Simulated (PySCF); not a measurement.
A geometry optimisation, step by step.

C₅H₅NSi.
SMILES with atom numbers: `[CH:1]#[C:2][SiH:3]([C:4]#[CH:5])[N:6]=[CH2:7]` (hydrogens: H8 on C1; H9 on Si3; H10 on C5; H11, H12 on C7)

Method: PBE0-D3(BJ)/def2-SVP geometry optimisation, gas phase (PySCF 2.14.0); density fitting, grid level 1; the optimiser is geomeTRIC in internal coordinates, started from a GFN2-xTB structure with every atom displaced at random (about 0.01 Å). The frame can shift and turn from step to step; on so coarse a grid that alone can change the energy by a few meV, and forces under 0.02 eV/Å are noise.

Step 0: E = -14611.1452 eV, largest atomic force 4.117 eV/Å
```
atom  x, y, z in Å  |  force x, y, z in eV/Å
C1     -0.757    2.528    0.993   -0.575   3.098   1.966
C2     -0.609    1.558    0.329    0.667  -3.360  -2.284
Si3    -0.258    0.033   -0.670    0.639   0.037   1.285
C4     -1.361   -1.285   -0.081   -1.314  -0.989   0.225
C5     -2.164   -2.143    0.279    1.429   1.468  -0.542
N6      1.329   -0.658   -0.469   -0.166  -0.035  -0.257
C7      2.345   -0.381    0.214   -0.906   0.540   0.058
H8     -0.934    3.425    1.557    0.044   0.009   0.087
H9     -0.347    0.314   -2.076   -0.299   0.215  -0.943
H10    -2.832   -2.885    0.622   -0.556  -0.613   0.246
H11     3.212   -1.012    0.156    1.004  -0.636  -0.027
H12     2.416    0.477    0.901    0.032   0.264   0.188
```

Step 1: E = -14611.3230 eV, largest atomic force 0.244 eV/Å
```
atom  x, y, z in Å  |  force x, y, z in eV/Å
C1     -0.665    2.496    1.004    0.016  -0.159  -0.163
C2     -0.534    1.499    0.315   -0.003   0.050   0.076
Si3    -0.250   -0.025   -0.678    0.187   0.126   0.095
C4     -1.435   -1.301   -0.126   -0.034  -0.036   0.044
C5     -2.219   -2.138    0.279   -0.027  -0.030  -0.013
N6      1.353   -0.681   -0.482   -0.127  -0.139  -0.133
C7      2.327   -0.316    0.226    0.027  -0.064   0.026
H8     -0.799    3.382    1.596    0.001   0.072   0.069
H9     -0.420    0.279   -2.119   -0.048   0.000  -0.027
H10    -2.910   -2.883    0.636    0.024   0.037  -0.021
H11     3.263   -0.908    0.208    0.020   0.092   0.037
H12     2.330    0.568    0.896   -0.036   0.052   0.011
```

Step 2: E = -14611.3286 eV, largest atomic force 0.469 eV/Å
```
atom  x, y, z in Å  |  force x, y, z in eV/Å
C1     -0.623    2.479    1.005   -0.001   0.023  -0.022
C2     -0.509    1.482    0.316    0.016  -0.013   0.028
Si3    -0.245   -0.042   -0.680   -0.006   0.056   0.028
C4     -1.440   -1.310   -0.125   -0.001   0.002   0.029
C5     -2.232   -2.141    0.275   -0.008  -0.006  -0.024
N6      1.353   -0.705   -0.493    0.192  -0.331  -0.148
C7      2.308   -0.309    0.225   -0.114   0.426   0.159
H8     -0.740    3.366    1.604    0.006  -0.016   0.001
H9     -0.434    0.265   -2.120   -0.017  -0.004  -0.001
H10    -2.932   -2.880    0.625   -0.004   0.001  -0.001
H11     3.289   -0.822    0.247   -0.099  -0.148  -0.110
H12     2.245    0.589    0.876    0.036   0.011   0.060
```

Step 3: E = -14611.3392 eV, largest atomic force 0.227 eV/Å
```
atom  x, y, z in Å  |  force x, y, z in eV/Å
C1     -0.586    2.465    1.003   -0.006   0.155   0.091
C2     -0.486    1.466    0.317    0.012  -0.059  -0.015
Si3    -0.238   -0.058   -0.680   -0.221   0.028  -0.041
C4     -1.439   -1.322   -0.122    0.028   0.032   0.015
C5     -2.240   -2.149    0.269    0.007   0.013  -0.032
N6      1.359   -0.719   -0.496    0.139  -0.163  -0.075
C7      2.285   -0.277    0.234    0.044   0.191   0.064
H8     -0.687    3.353    1.607    0.005  -0.073  -0.048
H9     -0.446    0.248   -2.119    0.006  -0.006   0.016
H10    -2.948   -2.883    0.610   -0.025  -0.027   0.015
H11     3.271   -0.778    0.254    0.000  -0.037   0.024
H12     2.194    0.625    0.880    0.011  -0.056  -0.014
```

Step 4: E = -14611.3417 eV, largest atomic force 0.130 eV/Å
```
atom  x, y, z in Å  |  force x, y, z in eV/Å
C1     -0.563    2.458    1.005    0.008   0.034   0.019
C2     -0.475    1.457    0.319   -0.002  -0.027  -0.001
Si3    -0.239   -0.068   -0.681   -0.121   0.024  -0.040
C4     -1.441   -1.330   -0.121    0.031   0.018   0.020
C5     -2.246   -2.156    0.264   -0.002   0.005  -0.023
N6      1.367   -0.725   -0.504    0.071  -0.022  -0.015
C7      2.279   -0.253    0.230   -0.029  -0.043   0.099
H8     -0.653    3.345    1.609   -0.004  -0.006  -0.007
H9     -0.458    0.238   -2.118    0.007  -0.004   0.006
H10    -2.958   -2.889    0.599   -0.004  -0.006   0.006
H11     3.262   -0.755    0.285    0.028   0.030  -0.023
H12     2.165    0.650    0.869    0.015  -0.002  -0.040
```

Step 5: E = -14611.3424 eV, largest atomic force 0.069 eV/Å
```
atom  x, y, z in Å  |  force x, y, z in eV/Å
C1     -0.556    2.456    1.006    0.012  -0.035  -0.026
C2     -0.472    1.452    0.321   -0.008   0.002   0.008
Si3    -0.241   -0.073   -0.680   -0.015   0.006   0.000
C4     -1.444   -1.333   -0.120    0.012   0.001   0.019
C5     -2.251   -2.159    0.260   -0.009  -0.004  -0.014
N6      1.370   -0.731   -0.499   -0.003   0.022   0.033
C7      2.275   -0.249    0.238    0.009  -0.019  -0.066
H8     -0.643    3.343    1.608   -0.006   0.023   0.013
H9     -0.458    0.232   -2.117    0.007  -0.001  -0.002
H10    -2.966   -2.891    0.592    0.009   0.006   0.000
H11     3.267   -0.737    0.284    0.002   0.005   0.021
H12     2.159    0.661    0.863   -0.010  -0.005   0.013
```

Step 6: E = -14611.3426 eV, largest atomic force under 0.02 eV/Å
```
atom  x, y, z in Å  |  force x, y, z in eV/Å
C1     -0.559    2.458    1.005    0.006  -0.001  -0.004
C2     -0.474    1.454    0.321   -0.007  -0.003   0.005
Si3    -0.242   -0.071   -0.680   -0.001   0.002  -0.002
C4     -1.443   -1.332   -0.120    0.006   0.001   0.014
C5     -2.249   -2.160    0.260   -0.006  -0.002  -0.012
N6      1.369   -0.729   -0.500    0.004   0.005   0.001
C7      2.276   -0.251    0.236   -0.005  -0.004  -0.006
H8     -0.646    3.346    1.607   -0.002   0.000  -0.001
H9     -0.458    0.234   -2.117    0.003  -0.001   0.000
H10    -2.962   -2.893    0.593    0.002   0.000   0.002
H11     3.268   -0.738    0.282   -0.001  -0.001   0.002
H12     2.159    0.655    0.869    0.000   0.004   0.002
```

Problem. Summarise the path.

Solution. The energy falls by 19.04 kJ/mol from step 0 to step 6; nine tenths of that is first reached at step 1. It falls at every step. The largest force goes from 4.117 to under 0.02 eV/Å. Among the bonds Si3–H9 changes most, from 1.436 to 1.485 Å; the atoms move by 0.194 Å rms after alignment.

What follows is the cost of the whole optimisation. The run took 46 s of wall time on an Arm Neoverse V1 with one thread, no GPU, shared host, and the process peaked at 0.52 GiB of memory.
